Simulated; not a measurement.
Input (PBE0/def2-TZVP):

Input:
```yaml
crystal:
  periodic: [false, false, false]
  atoms:
    - {symbol: C, position_ang: [-0.00000000, -0.00000000, -1.23960541]}
    - {symbol: N, position_ang: [0.00000000, 0.00000000, 0.00000000]}
    - {symbol: C, position_ang: [0.00000000, 0.00000000, 1.23960541]}
basis:
  gaussian:
    orbitals: def2-TZVP
hamiltonian:
  xc: {name: PBE0}
magnetization: {spin_polarized: true, initial_magnetization: 1}
```

Output:

```
Functional definition: PBE0
integrals: 0.01 GiB planned
515 factors; their error is unknown
mean field: 0.24 GiB planned
mean field evaluation 1: about -3552.6292 eV, gradient 2.5e1 eV
mean field evaluation 2: about -3550.9625 eV, gradient 3.2e1 eV
mean field evaluation 4: about -3554.8599 eV, gradient 6.4e-1 eV
mean field evaluation 8: about -3554.8786 eV, gradient 1.4e-2 eV
mean field evaluation 16: about -3554.8786 eV, gradient 9.6e-6 eV
mean field -3554.87859616 eV, -130.6393788255 hartree, gradient 5.3e-5 eV, S^2 0.770814; 1 other end points of the search recorded, 0 dependent functions left out
reference -3554.87861662 eV, -130.6393795776 hartree; 10, 9 occupied and 83, 84 virtual orbitals, 515 factors
Total energy: -3554.87861662 eV, -130.6393795776 hartree
```

It need not be the lowest isomer of its formula.
